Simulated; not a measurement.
`N[CH2][ZnH]` + `C[SiH2]N` → `C[SiH2][NH][ZnH]` + CH₃NH₂ at 500 K and 1 bar (ligand exchange at a Zn–C bond).

Isolated molecules relaxed with PBE0-D4/def2-TZVP; ΔE leaves out vibrations. CCSD(T)/CBS is the MP2 limit (def2-TZVPP, def2-QZVPP) plus CCSD(T) − MP2 in def2-TZVPP, frozen cores. Scalar relativity is left out up to krypton. One conformer a species, not always the lowest.

| species | CCSD(T)/CBS energy (Eh) | H − E (kJ/mol) | S (J/(mol·K)) |
| --- | --- | --- | --- |
| `N[CH2][ZnH]` | -1874.10358 | 190.3 | 341.3 |
| `C[SiH2]N` | -386.08232 | 247.9 | 360.4 |
| `C[SiH2][NH][ZnH]` | -2164.46335 | 247.7 | 425.8 |
| CH₃NH₂ | -95.75281 | 191.8 | 270.3 |

H − E and S are ideal-gas, rigid-rotor, harmonic terms from PBE0-D4/def2-TZVP, for one conformer and one mirror image of each species. 1 Eh = 2625.50 kJ/mol, R = 8.31446 J/(mol·K).

Task: By hand: ΔE, ΔH, ΔS and ΔG.

Result: ΔE = (-2164.46335) + (-95.75281) − (-1874.10358) − (-386.08232) = -0.03026 Eh = -79.4 kJ/mol. Δ(H − E) = 247.7 + 191.8 − 190.3 − 247.9 = 1.3, so ΔH = -78.1 kJ/mol. ΔS = 425.8 + 270.3 − 341.3 − 360.4 = -5.6 J/(mol·K). ΔG = -78.1 − 500 × (-5.6)/1000 = -75.3 kJ/mol.

Task: By hand: the equilibrium constant, and the temperature at which ΔG would vanish if ΔH and ΔS stayed fixed.

Result: log₁₀ K = −ΔG/(RT ln 10) = 7.9. ΔG = 0 at ΔH/ΔS = 13946 K, far beyond where these terms or the molecules hold.

The number of gas molecules stays the same, so ΔS is small and ΔH decides. A doubt of 5 kJ/mol in ΔE shifts log₁₀ K by 0.5 here. Other conformers and mirror images would add mixing entropy, several J/(mol·K) or more a flexible species. Modes under 60 cm⁻¹, often nearly free rotors, make the harmonic entropy too high. These are equilibria of isolated gas molecules and say nothing of rates. Largest T1 diagnostic: 0.014 (customary marks: 0.02 for closed shells, 0.045 for open ones).

Wall-clock times of runs on species here (7 to 11 atoms): PBE0-D4/def2-TZVPP single point (4 runs), 1.1 to 3.3 s each on 2 to 4 threads; MP2/def2-QZVPP single point (2 runs), 4.9 to 18 s each on 2 threads; PBE0-D4/def2-TZVP relaxation (4 runs), 4.4 to 52 s each on 2 to 4 threads; CCSD(T)/def2-TZVPP single point (2 runs), 7 to 50 s each on 2 threads; PBE0-D4/def2-TZVP vibrational analysis (4 runs), 25 s to 2.6 min each on 2 to 4 threads. They ran on Arm Neoverse V2 or Intel Xeon Platinum 8488C (where recorded). Some hosts were shared, and the program was a development build.
